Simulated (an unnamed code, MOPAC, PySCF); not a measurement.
Complex: H2 (SMILES [H][H]) (first 2 atoms) with C3H6O (SMILES CC(C)=O); geometry from B3LYP-D3(BJ)/def2-TZVP.
(charge 0, multiplicity 1):
```xyz
12

H     -0.3482    -0.2317    -0.3703
H     -0.2552    -0.4321     0.3424
C      0.4779    -0.2766     5.1418
C      0.2883     0.0225     3.6715
C      0.3503     1.4782     3.2671
O      0.0969    -0.8574     2.8640
H      1.4693     0.0527     5.4638
H     -0.2495     0.2783     5.7394
H      0.3699    -1.3432     5.3235
H      0.2522     1.5743     2.1887
H     -0.4518     2.0345     3.7593
H      1.2921     1.9242     3.5962
```

Monomers are frozen at their geometry in the pair; levels with a basis set take the counterpoise correction. Rows marked so take none.

Correlated levels freeze the cores. CBS(a, b) extrapolates the correlation energy as X⁻³ and adds the Hartree–Fock energy of set b. Rows in 3-21G, 6-31G*, STO-3G carry no dispersion term and start afresh at each structure (6-31G* with six Cartesian d functions). MP2/6-31G* freezes PySCF's default core. The state that PM3, PM7 reach isn't checked; PM7 holds dispersion and hydrogen-bond terms.

The values were computed with the unnamed code (Gaussian orbitals); MOPAC for PM3, PM7 (differences of heats of formation); PySCF for 3-21G rows, 6-31G* rows, STO-3G rows, the dispersion terms.

Other levels give for the interaction energy: PBE/def2-TZVPPD -30.2; B3LYP/def2-TZVPPD -11.5; B3LYP-D3(BJ)/def2-TZVPPD -35.5; wB97M-V/def2-TZVPPD -33.5; MP2/CBS(aug-cc-pVDZ, aug-cc-pVTZ) + ΔCCSD(T)/aug-cc-pVDZ -35.2 meV.

Common cheap choices:

```json
[
 {"level": "PM3", "interaction energy (meV)": "1.0", "less -35.2 (MP2/CBS(aug-cc-pVDZ, aug-cc-pVTZ) + ΔCCSD(T)/aug-cc-pVDZ)": "36.2"},
 {"level": "PM7", "interaction energy (meV)": "-8.8", "less -35.2 (MP2/CBS(aug-cc-pVDZ, aug-cc-pVTZ) + ΔCCSD(T)/aug-cc-pVDZ)": "26.4"},
 {"level": "HF/STO-3G (no counterpoise)", "interaction energy (meV)": "-10.8", "less -35.2 (MP2/CBS(aug-cc-pVDZ, aug-cc-pVTZ) + ΔCCSD(T)/aug-cc-pVDZ)": "24.4"},
 {"level": "HF/3-21G (no counterpoise)", "interaction energy (meV)": "-73.8", "less -35.2 (MP2/CBS(aug-cc-pVDZ, aug-cc-pVTZ) + ΔCCSD(T)/aug-cc-pVDZ)": "-38.6"},
 {"level": "HF/6-31G* (no counterpoise)", "interaction energy (meV)": "-19.5", "less -35.2 (MP2/CBS(aug-cc-pVDZ, aug-cc-pVTZ) + ΔCCSD(T)/aug-cc-pVDZ)": "15.6"},
 {"level": "B3LYP/3-21G (no counterpoise)", "interaction energy (meV)": "-116.5", "less -35.2 (MP2/CBS(aug-cc-pVDZ, aug-cc-pVTZ) + ΔCCSD(T)/aug-cc-pVDZ)": "-81.3"},
 {"level": "B3LYP/6-31G* (no counterpoise)", "interaction energy (meV)": "-49.2", "less -35.2 (MP2/CBS(aug-cc-pVDZ, aug-cc-pVTZ) + ΔCCSD(T)/aug-cc-pVDZ)": "-14.1"},
 {"level": "MP2/6-31G* (no counterpoise)", "interaction energy (meV)": "-47.3", "less -35.2 (MP2/CBS(aug-cc-pVDZ, aug-cc-pVTZ) + ΔCCSD(T)/aug-cc-pVDZ)": "-12.1"}
]
```

The unnamed code is a quantum-chemistry and plane-wave program.
